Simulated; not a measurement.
A set of 12 reactions (group exchange), with CCSD(T)/CBS values in kJ/mol:

```csv
reaction,ΔE
`[SnH3][C]1=CO1` + GeH₄ → `[GeH3][C]1=CO1` + `[SnH4]`,7.0
`OB(O)[TeH]` + `CI` → `[TeH]CI` + `OBO`,71.0
`BC(=C)SC` + `C=NC=O` → `BC(=O)N=C` + `C=CSC`,28.5
`C#C[SiH2]C[SiH3]` + `C=O` → `C#C[SiH2]C=O` + `C[SiH3]`,26.5
`N=COC[SeH]` + `O=CC[SiH3]` → `O=CC([SiH3])[SeH]` + `COC=N`,-23.6
`[OH][Ga]([OH])[SH]` + `F[SiH3]` → `[OH][Ga]([SH])[SiH2]F` + H₂O,44.9
`FC[SiH2][ZnH]` + CH₄ → `[CH3][ZnH]` + `FC[SiH3]`,42.3
`C[Si](F)(F)F` + `C[NH][GeH2][CH3]` → `[CH3][GeH2][NH][Si](C)(F)F` + `CF`,84.0
`C[O][InH][O]C` + CH₄ → `C[O][InH][CH3]` + CH₃OH,48.8
`C[Si](F)(F)F` + `OI` → `F[Si](F)(F)I` + CH₃OH,-98.3
`[CH3][AlH][CH2]S` + `[SiH3]Cl` → `[CH3][AlH][SiH2]Cl` + CH₃SH,17.2
`N[Si](O)([AlH2])[SiH3]` + CH₄ → `C[Si](N)(O)[SiH3]` + `[AlH3]`,-8.5
```

Gas-phase electronic energies from the program, PBE0-D4/def2-TZVP geometries. CCSD(T)/CBS is the MP2 limit (def2-TZVPP, def2-QZVPP) plus CCSD(T) − MP2 in def2-TZVPP, frozen cores. This one scheme is used for every species. DFT in def2-TZVPP. def2 core potentials past Kr. For Ga, Ge, I, In, Se, Sn, Te outer-core shells are correlated without core-valence functions, which leaves a few kJ/mol of doubt a bond. Scalar relativity is left out up to krypton. Each species was taken in one conformer, which may not be the lowest. Close contacts that the SMILES don't draw, and that count in the energies: O···B 1.66 Å in `BC(=O)N=C`; S···Al 2.50 Å in `[CH3][AlH][CH2]S`.

(1) Give the mean, mean absolute and largest difference (level minus CCSD(T)/CBS, kJ/mol) for: PBE-D4, r2SCAN-D4, PBE0-D4, ωB97X-V, ωB97M-V, B2PLYP, PBE, r2SCAN, PBE0, HF/def2-TZVPP, MP2/def2-TZVPP, SCS-MP2/def2-TZVPP, CCSD/def2-TZVPP, CCSD(T)/def2-TZVPP. (An estimate is asked.)

The largest T1 diagnostic in the set is 0.026, for `[SnH3][C]1=CO1` (customary mark 0.02).

CCSD(T)/CBS is a level of theory with its own doubt, and the functionals carry their triple-zeta basis error, so these figures describe this set and don't rank the functionals.

Answers

(1) The program gave:
```
             level  mean  mean absolute  largest
            PBE-D4  -3.5            9.6    -29.2
         r2SCAN-D4  -1.0            5.2    -23.0
           PBE0-D4  -3.5            8.1    -18.5
           ωB97X-V  -1.4            3.8     -8.5
           ωB97M-V  -1.6            4.5    -10.5
            B2PLYP   0.0            2.9      7.6
               PBE  -3.2            9.7    -32.2
            r2SCAN  -0.9            5.0    -23.7
              PBE0  -3.2            8.1    -21.0
     HF/def2-TZVPP   1.8           10.9     26.0
    MP2/def2-TZVPP  -1.3            6.5    -13.5
SCS-MP2/def2-TZVPP  -0.2            5.2     16.9
   CCSD/def2-TZVPP  -0.3            3.8      8.4
CCSD(T)/def2-TZVPP   0.1            2.2      6.9
```

Wall times of runs on species here (3 to 16 atoms): PBE-D4/def2-TZVPP single point (44 runs), 0.25 to 7 s each on 2 to 4 threads, plus one NVIDIA H100 GPU for 2 of the runs; B97M-V/def2-TZVPP single point (36 runs), 0.55 to 20 s each on 2 to 4 threads, plus one NVIDIA H100 GPU for one of the runs; PBE0-D4/def2-TZVP relaxation (44 runs), 0.8 s to 7.7 min each on 2 to 4 threads, plus one NVIDIA H100 GPU for 2 of the runs; PBE0-D4/def2-TZVP vibrational analysis (36 runs), 0.8 s to 5.8 min each on 2 to 4 threads, plus one NVIDIA H100 GPU for one of the runs. They ran on various AMD EPYC, Arm Neoverse and Intel Xeon processors (where recorded). Some hosts and some GPUs were shared, and the program was a development build.
